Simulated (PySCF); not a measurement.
# Potential energy of At₂⁺ along the bond

Set-up: basis At cc-pVDZ-PP with ECP60; scalar-relativistic core potentials; PySCF 2.14. Energies in eV from At⁺ + At in their ground configurations at the same level. State: ²Πg (doublet), unpaired electrons π ↑.

All columns are PBE0.

```csv
R (Å),E (eV),HOMO (eV),LUMO (eV),Mayer bond order,⟨S²⟩
2.405,-1.129,-12.34,-10.71,1.58,0.75
2.516,-2.005,-12.46,-10.85,1.57,0.75
2.628,-2.460,-12.57,-10.98,1.56,0.75
2.712,-2.612,-12.65,-11.06,1.55,0.75
2.796,-2.648,-12.71,-11.14,1.54,0.75
2.880,-2.601,-12.77,-11.21,1.54,0.75
2.992,-2.451,-12.83,-11.28,1.53,0.75
3.131,-2.179,-12.89,-11.36,1.52,0.75
3.299,-1.799,-12.94,-11.43,1.51,0.75
3.523,-1.287,-12.97,-11.49,1.51,0.75
```

Spin–orbit coupling is left out, which matters for elements this heavy, above all for dissociation energies. The state is the lowest determinant that a PBE0 search found; another state may lie lower at other levels.
